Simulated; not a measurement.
A set of 12 reactions (group exchange), with CCSD(T)/CBS values in kJ/mol:

```csv
reaction,ΔE
`C[O][Zr]([OH])([F])[Se]C` + `C#C` → `C#[C][Zr]([OH])([F])[O]C` + `C[SeH]`,67.4
`BB(C)[SiH2]F` + `COCI` → `F[SiH2]OCI` + `BB(C)C`,-196.3
`C[SiH](F)BS` + SiH₄ → `C[SiH](F)B[SiH3]` + H₂S,119.1
`C[Se][SiH2]Cl` + `[CH3][GaH2]` → `[CH3][GaH][Se]C` + `[SiH3]Cl`,-52.8
`[CH3][Al]([SiH3])[Br]` + `CCSS` → `[SiH3]CCSS` + `[CH3][AlH][Br]`,19.0
`C[NH][Ga]([F])[F]` + `CC#C[SiH3]` → `CC#C[SiH2]C` + `[NH2][Ga]([F])[F]`,-86.4
`[OH][AlH][NH][SiH3]` + `OC(O)Cl` → `[OH][AlH][Cl]` + `OC(O)N[SiH3]`,-81.3
`[SiH3][GeH]1[CH2][S]1` + `C=[N][AlH2]` → `C=[N][AlH][SiH3]` + `[CH2]1[S][GeH2]1`,20.6
`CC([SiH3])=C=N` + `[SiH3][SeH]` → `[SiH3][SiH2][SeH]` + `CC=C=N`,13.6
`FC[B](Cl)[GaH2]` + `C=CNC` → `CB(Cl)CF` + `C=C[NH][GaH2]`,-160.5
`C=CS[SiH3]` + `CO[SiH2]Cl` → `CO[SiH]([SiH3])Cl` + `C=CS`,58.4
`Cl[BH][ZnH]` + `CBC` → `C[B](C)[ZnH]` + `BCl`,11.4
```

Computed with an electronic-structure code on PBE0-D4/def2-TZVP structures; ΔE is electronic, products minus reactants. CCSD(T)/CBS is the MP2 limit (def2-TZVPP, def2-QZVPP) plus CCSD(T) − MP2 in def2-TZVPP, frozen cores. This one scheme is used for every species. Functionals use def2-TZVPP. B3LYP here is the variant with VWN-RPA as its local correlation; programs differ in this. def2 core potentials past Kr. For Br, Ga, Ge, I, Se, Zr outer-core shells are correlated without core-valence functions, which leaves a few kJ/mol of doubt a bond. Scalar relativity is left out up to krypton. One conformer a species, not always the lowest.

Q: Give the mean, mean absolute and largest difference (level minus CCSD(T)/CBS, kJ/mol) for: PBE-D4, r2SCAN-D4, B3LYP-D4, ωB97X-V, ωB97M-V, PBE, r2SCAN, PBE0, B3LYP, SCS-MP2/def2-TZVPP, CCSD/def2-TZVPP, HF/def2-QZVPP, MP2/def2-QZVPP, HF/CBS(def2). (Best estimate.)

A: the program gave:
```csv
level,mean,mean absolute,largest
PBE-D4,2.9,8.9,33.0
r2SCAN-D4,0.9,3.4,14.4
B3LYP-D4,1.4,3.3,11.3
ωB97X-V,0.4,4.0,9.1
ωB97M-V,0.5,3.0,-7.5
PBE,2.9,9.9,33.7
r2SCAN,1.0,3.8,14.5
PBE0,1.4,7.0,20.4
B3LYP,1.2,5.0,12.5
SCS-MP2/def2-TZVPP,0.4,4.8,10.1
CCSD/def2-TZVPP,-1.3,2.3,-8.4
HF/def2-QZVPP,-1.8,7.7,-17.2
MP2/def2-QZVPP,0.5,6.2,10.8
HF/CBS(def2),-1.8,7.7,-17.2
```

The largest T1 diagnostic in the set is 0.017, for `C#[C][Zr]([OH])([F])[O]C` (customary mark 0.02).

CCSD(T)/CBS is a level of theory with its own doubt, and the functionals carry their triple-zeta basis error, so these figures describe this set and don't rank the functionals.

Wall times of runs on species here (3 to 14 atoms): PBE-D4/def2-TZVPP single point (48 runs), 0.2 to 4.5 s each on 2 to 4 threads, plus one NVIDIA H100 GPU for 2 of the runs; wB97X-V/def2-TZVPP single point (48 runs), 0.45 to 14 s each on 2 to 4 threads, plus one NVIDIA H100 GPU for 2 of the runs; CCSD(T)/def2-QZVPP single point (8 runs), 6.5 s to 5.6 min each on 2 to 4 threads, plus one NVIDIA H100 GPU for one of the runs; PBE0-D4/def2-TZVP vibrational analysis (41 runs), 2.9 s to 5.1 min each on 2 to 4 threads, plus one NVIDIA H100 GPU for 2 of the runs. They ran on various AMD EPYC, Arm Neoverse and Intel Xeon processors (where recorded). Some hosts and some GPUs were shared with other jobs. The program was a development build.
